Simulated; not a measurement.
Method: frozen-core CCSDT(Q)/6-31g // B3LYP-D3(BJ)/def2-TZVP.

Input:
```yaml
crystal:
  periodic: [false, false, false]
  atoms:
    - { symbol: Si, position_ang: [-0.276896, 0.01373, 0.004443] }
    - { symbol: S, position_ang: [1.958828, -0.097094, -0.03139] }
    - { symbol: H, position_ang: [-0.624768, -0.909929, -1.093877] }
    - { symbol: H, position_ang: [-0.494298, 1.451351, -0.253327] }
    - { symbol: H, position_ang: [-0.562866, -0.458058, 1.374151] }
basis:
  gaussian: { orbitals: "6-31g" }
correlation:
  method: ccsdt_q
total_charge: 1
magnetization:
  spin_polarized: true
  initial_magnetization: 2
```

Output:

```
WARN dft: RAYON_NUM_THREADS=2 ignored (pool sized by the plan → 2); use --threads N
Functional definition: HF
688 factors; integrals over basis functions are off by at most 6.0e-8 eV
mean field evaluation 1: about -18714.2689 eV, gradient 8.0e0 eV
mean field evaluation 2: about -18714.2752 eV, gradient 8.0e0 eV
mean field evaluation 4: about -18715.5893 eV, gradient 1.4e0 eV
mean field evaluation 8: about -18715.6450 eV, gradient 1.1e-2 eV
mean field evaluation 16: about -18715.6295 eV, gradient 4.4e-1 eV
mean field evaluation 32: about -18713.8246 eV, gradient 6.9e-1 eV
mean field evaluation 64: about -18713.8341 eV, gradient 6.3e-4 eV
mean field -18715.64502668 eV, -687.7872688106 hartree, gradient 1.9e-6 eV, S^2 2.011216; 2 other end points of the search recorded, 0 dependent functions left out
determinant -18715.64502668 eV, -687.7872688106 hartree, with singles and doubles -18718.34855140 eV, -687.8866215117 hartree
determinant -18713.83409254 eV, -687.7207182087 hartree, with singles and doubles -18716.47312167 eV, -687.8177007402 hartree
10 core orbitals not correlated
reference -18715.64502668 eV, -687.7872688106 hartree; 7, 5 occupied and 15, 17 virtual orbitals, 688 factors
second order -1.99155280 eV of doubles, -0.00000000 eV of singles
cycle   1  -2.44890842 eV  change   -4.6e-1 eV  update   6.3e-2
cycle   2  -2.71909405 eV  change   -2.7e-1 eV  update   2.9e-2
cycle   3  -2.75108977 eV  change   -3.2e-2 eV  update   1.3e-2
cycle   4  -2.76104281 eV  change   -1.0e-2 eV  update   7.5e-3
cycle   5  -2.76207821 eV  change   -1.0e-3 eV  update   3.1e-3
cycle   6  -2.76187853 eV  change    2.0e-4 eV  update   9.7e-4
cycle   7  -2.76201454 eV  change   -1.4e-4 eV  update   3.7e-4
cycle   8  -2.76208768 eV  change   -7.3e-5 eV  update   1.2e-4
cycle   9  -2.76207760 eV  change    1.0e-5 eV  update   6.2e-5
cycle  10  -2.76206148 eV  change    1.6e-5 eV  update   2.5e-5
cycle  11  -2.76206299 eV  change   -1.5e-6 eV  update   1.2e-5
cycle  12  -2.76206464 eV  change   -1.6e-6 eV  update   4.7e-6
cycle  13  -2.76206623 eV  change   -1.6e-6 eV  update   1.7e-6
cycle  14  -2.76206547 eV  change    7.5e-7 eV  update   7.3e-7
cycle  15  -2.76206470 eV  change    7.7e-7 eV  update   3.7e-7
perturbative correction -0.00121296 eV, -0.0000445756 hartree
Total energy: -18718.40830435 eV, -687.8888173919 hartree
```
